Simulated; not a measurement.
A set of 12 reactions (silylene extrusion), with CCSD(T)/CBS values in kJ/mol:

```csv
reaction,ΔE
`FC[SiH2]S` → `FCS` + `[SiH2]`,316.9
`O[SiH2]OC(O)F` → `OC(O)F` + `O[SiH]`,298.9
`FC[SiH2][SnH3]` → `F[CH2][SnH3]` + `[SiH2]`,279.5
`[SiH3]C#CS[SiH3]` → `C#CS[SiH3]` + `[SiH2]`,278.2
`C#C[SiH](Cl)OC` → `C#COC` + `[SiH]Cl`,431.1
`SC[SiH2]S` → CH₃SH + `[SiH]S`,166.2
`F[SiH](Cl)C[SiH3]` → `FC[SiH3]` + `[SiH]Cl`,472.6
`C[SiH](C)[SiH2]Cl` → `C[SiH2]C` + `[SiH]Cl`,195.9
`C[SiH](Cl)N=C=O` → `C[Si]Cl` + `N=C=O`,292.7
`C[SiH](O)Br` → HBr + `C[Si]O`,296.0
`N[SiH2][SiH2]F` → `N[SiH2]F` + `[SiH2]`,191.9
`N[SiH2]O[Si](N)(Cl)Cl` → `N[Si](O)(Cl)Cl` + `N[SiH]`,288.2
```

Computed with an electronic-structure code on PBE0-D4/def2-TZVP structures; ΔE is electronic, products minus reactants. CCSD(T)/CBS is the MP2 limit (def2-TZVPP, def2-QZVPP) plus CCSD(T) − MP2 in def2-TZVPP, frozen cores. This one scheme is used for every species. DFT in def2-TZVPP. B3LYP here is the variant with VWN-RPA as its local correlation; programs differ in this. def2 core potentials past Kr. For Br, Sn outer-core shells are correlated without core-valence functions, which leaves a few kJ/mol of doubt a bond. Scalar relativity is left out up to krypton. One conformer a species, not always the lowest.

(1) Give the mean, mean absolute and largest difference (level minus CCSD(T)/CBS, kJ/mol) for: PBE-D4, r2SCAN-D4, PBE0-D4, B3LYP-D4, ωB97X-V, ωB97M-V, B2PLYP, PBE, r2SCAN, PBE0, HF/def2-TZVPP, MP2/def2-TZVPP, CCSD/def2-TZVPP, MP2/def2-QZVPP. (An estimate is asked.)

The largest T1 diagnostic in the set is 0.018, for `N=C=O` (customary mark 0.02).

CCSD(T)/CBS is a level of theory with its own doubt, and the functionals carry their triple-zeta basis error, so these figures describe this set and don't rank the functionals.

Results:

(1) The program gave:
| level | mean | mean absolute | largest |
| --- | --- | --- | --- |
| PBE-D4 | -8.4 | 14.9 | -37.7 |
| r2SCAN-D4 | 14.7 | 14.7 | 23.7 |
| PBE0-D4 | 5.7 | 9.7 | 20.8 |
| B3LYP-D4 | -8.8 | 8.8 | -23.4 |
| ωB97X-V | 6.9 | 8.3 | 13.5 |
| ωB97M-V | -8.4 | 8.4 | -17.8 |
| B2PLYP | -9.3 | 9.3 | -16.9 |
| PBE | -18.2 | 20.1 | -49.4 |
| r2SCAN | 11.9 | 12.4 | 21.6 |
| PBE0 | -3.0 | 9.8 | -28.3 |
| HF/def2-TZVPP | -12.6 | 15.0 | -24.7 |
| MP2/def2-TZVPP | 13.1 | 13.1 | 22.5 |
| CCSD/def2-TZVPP | -9.6 | 9.6 | -13.4 |
| MP2/def2-QZVPP | 17.6 | 17.6 | 28.3 |

Wall-clock times of runs on species here (2 to 14 atoms): PBE-D4/def2-TZVPP single point (31 runs), 0.3 to 9 s each on 2 to 4 threads, plus one NVIDIA H100 GPU for 3 of the runs; wB97X-V/def2-TZVPP single point (31 runs), 0.7 to 13 s each on 2 to 4 threads, plus one NVIDIA H100 GPU for 3 of the runs; PBE0-D4/def2-TZVP relaxation (31 runs), 1.3 s to 3.9 min each on 2 to 4 threads, plus one NVIDIA H100 GPU for 4 of the runs; PBE0-D4/def2-TZVP vibrational analysis (23 runs), 0.9 s to 3 min each on 2 to 4 threads. They ran on various AMD EPYC, Arm Neoverse and Intel Xeon processors (where recorded). Some hosts and some GPUs were shared with other jobs. The program was a development build.
